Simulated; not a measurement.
Ionisation ladder of aluminium, from Al I to Al XIII. Each ion is in the ground configuration listed by NIST, and IE = E(next ion) - E(this ion), with E = 0 for the bare nucleus. Calculated with a radial shooting solver on a logarithmic mesh with Libxc functionals: Dirac Kohn-Sham, PBE, spin-unpolarised, spherical densities, point nucleus; open shells are shared between the two j in proportion to 2j + 1.

species  configuration  IE, Delta-SCF (eV)  <r> HOMO (bohr)  IE, NIST (eV)       kind  error (eV)
Al I      [Ne] 3s2 3p1               5.761             3.45          5.986       exp.      -0.225
Al II         [Ne] 3s2              19.225             2.38         18.829       exp.      +0.397
Al III        [Ne] 3s1              28.442             2.20         28.448       exp.      -0.006
Al IV             [Ne]              121.14            0.598         119.99       exp.        +1.1
Al V      [He] 2s2 2p5              157.19            0.567         153.83  semi-emp.        +3.4
Al VI     [He] 2s2 2p4              196.16            0.539         190.49  semi-emp.        +5.7
Al VII    [He] 2s2 2p3              237.88            0.515          241.8  semi-emp.        -3.9
Al VIII   [He] 2s2 2p2              282.16            0.494          284.6  semi-emp.        -2.5
Al IX     [He] 2s2 2p1              328.74            0.475         330.21  semi-emp.        -1.5
Al X          [He] 2s2              399.40            0.521          398.7  semi-emp.        +0.7
Al XI         [He] 2s1              440.25            0.510         442.01     theory        -1.8
Al XII            [He]              2103.1            0.119         2086.0     theory       +17.1
Al XIII            1s1              2284.4            0.116         2304.1     theory       -19.8

Reference values: NIST Atomic Spectra Database (exp. = measured, semi-emp. = semi-empirical, theory = theoretical value adopted there). The ionisation energy per charge of the ion left behind rises most, in proportion, at Al XII ([He]), from 40.023 to 175.26 eV. Against the entries that are not theoretical the mean signed error is +0.2 % and the largest -3.8 %. Spin polarisation and multiplet splitting are left out, so open shells lie too high by an amount that depends on their filling.

Beside tabulated values, note that spin-unpolarised runs miss the spin-polarisation part of the exchange energy of open shells.

Time and hardware: 13 timed runs behind this took 0.03 to 5.3 s of wall time each (median 0.07 s), on one thread (processor not recorded).
